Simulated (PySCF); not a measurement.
A structure optimised at B3LYP-D3(BJ)/def2-SVP, used in a PySCF frequency run:

```
C
F 1 1.3331
F 1 1.3331 2 107.74
O 1 1.4463 2 110.92 3 -121.59
C 4 1.3950 1 86.04 2 -120.15
C 5 1.3381 4 99.33 1 0.00
H 6 1.0850 5 138.92 4 -180.00
H 5 1.0904 6 140.22 7 0.00
```
Charge 0, spin multiplicity 1.

Problem. Write its SMILES, formula and point group.

Solution. FC1(F)C=CO1, C3H2F2O, Cs

Problem. What are its rotational constants (standard atomic weights)?

Solution. 6.4139, 3.7047, 3.4680 GHz
